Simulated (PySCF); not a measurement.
¹⁵N chemical shifts

- shielding tensors at PBE0/pcSseg-1 (GIAO)
- GFN2-xTB geometry
- program: PySCF 2.14
- fast rotation and ring inversion assumed for equivalent nuclei, a single conformation, gas phase, non-relativistic

Shieldings were converted by a linear fit to measured shifts: ¹⁵N (scatter 6.3 ppm rms vs CH3NO2, solution or neat liquid). A few per cent of atoms miss by over 2 rms, more outside the fitted compound classes.

**Question.** Give the ¹⁵N shifts of `O=Cc1ncnn1[SiH3]`, `CC[C@H](C)NNC`, `CCCN(N)CC`, `C#CCn1ncc(C#N)n1`, `O=C[SiH2]N([SiH3])[SiH3]`, `CC[Si@@H](S[SiH3])N(C)C`, `CNNCC(C)C`, `C#Cc1ncc(C=C)nn1`.

**Answer.** 
```tsv
compound	environment	δ (ppm)
[O:1]=[CH:2][c:3]1[n:4][cH:5][n:6][n:7]1[SiH3:8]	N6: pyridine-type nitrogen of an azole	-58.6
[O:1]=[CH:2][c:3]1[n:4][cH:5][n:6][n:7]1[SiH3:8]	N4: pyridine-type nitrogen of an azole	-107.2
[O:1]=[CH:2][c:3]1[n:4][cH:5][n:6][n:7]1[SiH3:8]	N7: pyrrole-type ring nitrogen	-160.3
[CH3:1][CH2:2][C@H:3]([CH3:4])[NH:5][NH:6][CH3:7]	N5: nitrogen bonded to O or N	-275.8
[CH3:1][CH2:2][C@H:3]([CH3:4])[NH:5][NH:6][CH3:7]	N6: nitrogen bonded to O or N	-318.8
[CH3:1][CH2:2][CH2:3][N:4]([NH2:5])[CH2:6][CH3:7]	N4: nitrogen bonded to O or N	-300.2
[CH3:1][CH2:2][CH2:3][N:4]([NH2:5])[CH2:6][CH3:7]	N5: nitrogen bonded to O or N	-307.3
[CH:1]#[C:2][CH2:3][n:4]1[n:5][cH:6][c:7]([C:8]#[N:9])[n:10]1	N10: pyridine-type nitrogen of an azole	-45.5
[CH:1]#[C:2][CH2:3][n:4]1[n:5][cH:6][c:7]([C:8]#[N:9])[n:10]1	N5: pyridine-type nitrogen of an azole	-57.5
[CH:1]#[C:2][CH2:3][n:4]1[n:5][cH:6][c:7]([C:8]#[N:9])[n:10]1	N9: nitrile nitrogen	-91.8
[CH:1]#[C:2][CH2:3][n:4]1[n:5][cH:6][c:7]([C:8]#[N:9])[n:10]1	N4: pyrrole-type ring nitrogen	-137.2
O=C[SiH2]N([SiH3])[SiH3]	nitrogen bonded to 3 Si	-421.7
CC[Si@@H](S[SiH3])N(C)C	nitrogen bonded to 2 C, Si	-367.8
[CH3:1][NH:2][NH:3][CH2:4][CH:5]([CH3:6])[CH3:7]	N3: nitrogen bonded to O or N	-297.1
[CH3:1][NH:2][NH:3][CH2:4][CH:5]([CH3:6])[CH3:7]	N2: nitrogen bonded to O or N	-311.3
[CH:1]#[C:2][c:3]1[n:4][cH:5][c:6]([CH:7]=[CH2:8])[n:9][n:10]1	N9: pyridine-type ring nitrogen	45.1
[CH:1]#[C:2][c:3]1[n:4][cH:5][c:6]([CH:7]=[CH2:8])[n:9][n:10]1	N10: pyridine-type ring nitrogen	23.4
[CH:1]#[C:2][c:3]1[n:4][cH:5][c:6]([CH:7]=[CH2:8])[n:9][n:10]1	N4: pyridine-type ring nitrogen	-80.6
```

Time and hardware: 8 timed runs behind this (PBE0/pcSseg-1 NMR shielding; inputs of 13 to 23 atoms) needed 22 to 81 s of wall time each (median 63 s), on one thread of various AMD EPYC and Arm Neoverse processors (where recorded). Some hosts were shared with other jobs.
